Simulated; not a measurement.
Program: an electronic-structure code.

Input:

```yaml
crystal:
  periodic: [false, false, false]
  atoms:
    - { symbol: Hf, position_ang: [0.117929, -0.174413, 0.024535] }
    - { symbol: F, position_ang: [0.398566, 0.42604, 1.819779] }
    - { symbol: F, position_ang: [1.828404, -0.200147, -0.809355] }
    - { symbol: F, position_ang: [-0.959865, 1.039298, -0.988306] }
    - { symbol: F, position_ang: [-0.543056, -1.968524, -0.047745] }
    - { symbol: P, position_ang: [-3.30336, -0.110404, 1.694164] }
    - { symbol: H, position_ang: [-3.013774, 0.659843, 0.524964] }
    - { symbol: H, position_ang: [-2.693798, -1.296641, 1.17746] }
    - { symbol: H, position_ang: [-2.119947, 0.312848, 2.376405] }
basis:
  gaussian: { orbitals: def2-SVP }
hamiltonian:
  xc: r2scan
  dispersion: d4
neb:
  order_check: false
  images: 7
  f_tol: 0.5
  max_iterations: 8
  final_atoms:
    - { symbol: Hf, position: [-0.41752676, -0.20571558, -0.09695513] }
    - { symbol: F, position: [-0.11178164, 1.20551549, 1.77485656] }
    - { symbol: F, position: [1.13248528, -1.05171607, 0.6319389] }
    - { symbol: F, position: [-0.30065604, 1.46620374, -1.01277255] }
    - { symbol: F, position: [-0.93604531, -1.39740623, -1.48874566] }
    - { symbol: P, position: [-2.53170333, -0.35271015, 1.52282049] }
    - { symbol: H, position: [-3.57346544, -0.20960953, 0.56195691] }
    - { symbol: H, position: [-2.59810158, -1.76756971, 1.67349409] }
    - { symbol: H, position: [-0.95210619, 1.00090804, 2.2053074] }
  initial_path: idpp
```

Launched with:

```bash
$ dft run input.yaml --threads 4 --pin off --max-ram 5120MiB --backend cpu --events-out ev --progress --plain --runs-dir out
```

Does this input run?

The input was rejected before any iteration.

```
Error: 9 input errors — fix all and re-run
  1. invalid value for `neb.final_atoms`: atom 0 takes position alone, and under basis.gaussian position_ang alone
  2. invalid value for `neb.final_atoms`: atom 1 takes position alone, and under basis.gaussian position_ang alone
  3. invalid value for `neb.final_atoms`: atom 2 takes position alone, and under basis.gaussian position_ang alone
  4. invalid value for `neb.final_atoms`: atom 3 takes position alone, and under basis.gaussian position_ang alone
  5. invalid value for `neb.final_atoms`: atom 4 takes position alone, and under basis.gaussian position_ang alone
  6. invalid value for `neb.final_atoms`: atom 5 takes position alone, and under basis.gaussian position_ang alone
  7. invalid value for `neb.final_atoms`: atom 6 takes position alone, and under basis.gaussian position_ang alone
  8. invalid value for `neb.final_atoms`: atom 7 takes position alone, and under basis.gaussian position_ang alone
  9. invalid value for `neb.final_atoms`: atom 8 takes position alone, and under basis.gaussian position_ang alone
```

Cost: the r2SCAN-D4/def2-SVP path search behind this (9 atoms in its input) lasted 0.08 s of wall time on 4 threads of AMD EPYC 7R43 (Zen 3). The host was shared, so the time is rough. The program was a development build.
